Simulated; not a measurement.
Polarisability of the curium ion Cm3+, [Rn] 5f7, at imaginary frequency. Calculated with a radial shooting solver on a logarithmic mesh with Libxc functionals: scalar-relativistic Kohn-Sham, LDA (Slater exchange, VWN5 correlation), spin-polarised, spherical densities, finite nucleus; open shells are filled with parallel spins first (spin-orbit coupling, left out, can overturn this in heavy ions); Fermi nuclear charge, rms radius 5.8153 fm. Response by self-consistent Sternheimer equations with the Hartree and adiabatic LDA kernel, the relativistic mass of each level held fixed and spin-orbit coupling left out.

| w (hartree) | alpha1(iw) (bohr^3) |
|---|---|
| 0.00266 | 8.448 |
| 0.0143 | 8.445 |
| 0.0360 | 8.425 |
| 0.0697 | 8.362 |
| 0.118 | 8.215 |
| 0.186 | 7.933 |
| 0.280 | 7.479 |
| 0.413 | 6.845 |
| 0.605 | 6.015 |
| 0.892 | 4.948 |
| 1.35 | 3.665 |
| 2.12 | 2.345 |
| 3.59 | 1.236 |
| 6.94 | 0.4823 |
| 17.5 | 0.1101 |

Static values: alpha1 = 8.448 bohr^3 (1.252 angstrom^3; uncoupled 18.06). C6 = 61.10, triple-dipole C9 = 345.6 atomic units. One-pole (London) frequency 4 C6 / (3 alpha1^2) = 1.141 hartree, against 1.191 for minus the highest occupied eigenvalue.

The run behind this took 2 s on one thread (processor not recorded).
